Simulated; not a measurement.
Reactions of C2H5NSi, SMILES `C1=NC[SiH2]1`.

Program: an electronic-structure code. Geometries: PBE0-D4/def2-TZVP. ΔE: electronic, gas phase. CBS: MP2 limit from def2 TZ/QZ plus the TZ coupled-cluster correction, frozen cores. This one scheme is used for every species, atoms too. Functionals use def2-TZVPP. Open shells (•) are unrestricted, without spin–orbit coupling. Spin–orbit coupling would lower the free atoms: a little for C, Si. One conformer a species, not always the lowest.

```json
{"reaction": "`C1=NC[SiH2]1` → `C#CN[SiH3]`", "PBE0-D4 (kcal/mol)": "3.9", "B97M-V (kcal/mol)": "2.1", "ωB97X-V (kcal/mol)": "3.1", "CCSD(T)/CBS(def2) (kcal/mol)": "0.7"}
{"reaction": "`C1=NC[SiH2]1` → `C#C[SiH2]N`", "PBE0-D4 (kcal/mol)": "-15.6", "B97M-V (kcal/mol)": "-19.6", "ωB97X-V (kcal/mol)": "-17.4", "CCSD(T)/CBS(def2) (kcal/mol)": "-23.0"}
{"reaction": "`C1=NC[SiH2]1` → `C1=C[SiH2]N1`", "PBE0-D4 (kcal/mol)": "-18.5", "B97M-V (kcal/mol)": "-19.3", "ωB97X-V (kcal/mol)": "-17.2", "CCSD(T)/CBS(def2) (kcal/mol)": "-18.0"}
{"reaction": "`C1=NC[SiH2]1` → 2 C• + 5 H• + N• + Si•", "PBE0-D4 (kcal/mol)": "801.0", "B97M-V (kcal/mol)": "798.9", "ωB97X-V (kcal/mol)": "802.2", "CCSD(T)/CBS(def2) (kcal/mol)": "796.1"}
{"reaction": "`C1=NC[SiH2]1` → `N=C1C[SiH2]1`", "PBE0-D4 (kcal/mol)": "13.1", "B97M-V (kcal/mol)": "11.5", "ωB97X-V (kcal/mol)": "15.2", "CCSD(T)/CBS(def2) (kcal/mol)": "15.4"}
{"reaction": "`C1=NC[SiH2]1` → `NC#C[SiH3]`", "PBE0-D4 (kcal/mol)": "3.5", "B97M-V (kcal/mol)": "1.2", "ωB97X-V (kcal/mol)": "4.2", "CCSD(T)/CBS(def2) (kcal/mol)": "2.1"}
{"reaction": "`C1=NC[SiH2]1` → `C[SiH2]C#N`", "PBE0-D4 (kcal/mol)": "-35.4", "B97M-V (kcal/mol)": "-39.7", "ωB97X-V (kcal/mol)": "-38.8", "CCSD(T)/CBS(def2) (kcal/mol)": "-41.3"}
{"reaction": "`C1=NC[SiH2]1` → `[SiH3]C1C=N1`", "PBE0-D4 (kcal/mol)": "21.7", "B97M-V (kcal/mol)": "19.8", "ωB97X-V (kcal/mol)": "20.5", "CCSD(T)/CBS(def2) (kcal/mol)": "21.1"}
```

Largest T1 diagnostic: 0.014, for `N=C1C[SiH2]1`.

Wall times of runs on species here (9 atoms): PBE0-D4/def2-TZVPP single point (8 runs), 2.2 to 5.5 s each; B97M-V/def2-TZVPP single point (8 runs), 6.5 to 16 s each; PBE0-D4/def2-TZVP relaxation (8 runs), 15 to 43 s each; PBE0-D4/def2-TZVP vibrational analysis (8 runs), 89 s to 3.4 min each. They ran on 2 threads of various AMD EPYC, Arm Neoverse and Intel Xeon processors. The hosts were shared, and the program was a development build.
